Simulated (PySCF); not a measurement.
**Deuteron quadrupole couplings in `C=C1C=CC=C1C(=O)O`**

C7H6O2.
Z-matrix (Å and degrees, GFN2-xTB geometry), rows numbered from 1:
```
C 
C   1  1.3356
C   2  1.4602  1  125.74
C   3  1.3482  2  108.83  1   179.95
C   4  1.4416  3  108.85  2    -0.01
C   5  1.3619  4  109.46  3     0.02
C   6  1.4563  2  129.04  1     0.03
O   7  1.2094  6  124.20  2  -179.98
O   7  1.3498  6  114.77  2     0.02
H   1  1.0782  2  120.83  3     0.03
H   1  1.0755  2  121.81  3  -179.97
H   3  1.0741  2  123.51  1    -0.07
H   4  1.0748  3  127.10  2  -179.97
H   5  1.0748  4  125.24  3   180.00
H   9  0.9698  7  108.79  6   179.96
```

Level: PBE0/pcSseg-1 (PySCF, non-relativistic); Q(2H) = 0.00286 b; rigid geometry, the same for H and D, with no vibrational averaging.

Question: Rank these positions by the coupling χzz of a deuteron there, largest first.
A. H12 (vinylic hydrogen)
B. H10 (vinylic hydrogen)
C. H15 (acid proton)

Answer: C (293 kHz), A (229 kHz), B (222 kHz).

Question: What are Vzz, η and χzz (234.96 MHz × Q × Vzz) at all hydrogens?

Answer: 
```csv
atom,bonded to,bond length (Å),Vzz (au),η,χzz (kHz)
H10,C1,1.078,0.3300,0.02,222
H11,C1,1.076,0.3269,0.01,220
H12,C3,1.074,0.3415,0.06,229
H13,C4,1.075,0.3392,0.05,228
H14,C5,1.075,0.3344,0.01,225
H15,O9,0.970,0.4355,0.10,293
```

Question: Average by the element that carries the hydrogen.

Answer: on C: 225 kHz over 5 positions, mean bond length 1.075 Å; on O: 293 kHz over 1 position, mean bond length 0.970 Å.

Isolated species at its GFN2-xTB geometry (one conformer only). GFN2-xTB bond lengths can be off by several hundredths of an ångström, more for odd bonds, and the gradients follow them. With so small a basis the couplings can be 20 % off.

The PBE0/pcSseg-1 NMR shielding run behind this (15 atoms in its input) needed 48 s of wall time on one thread of Intel Xeon at 2.7 GHz, with a peak memory of 0.82 GiB. The host was shared with other jobs.
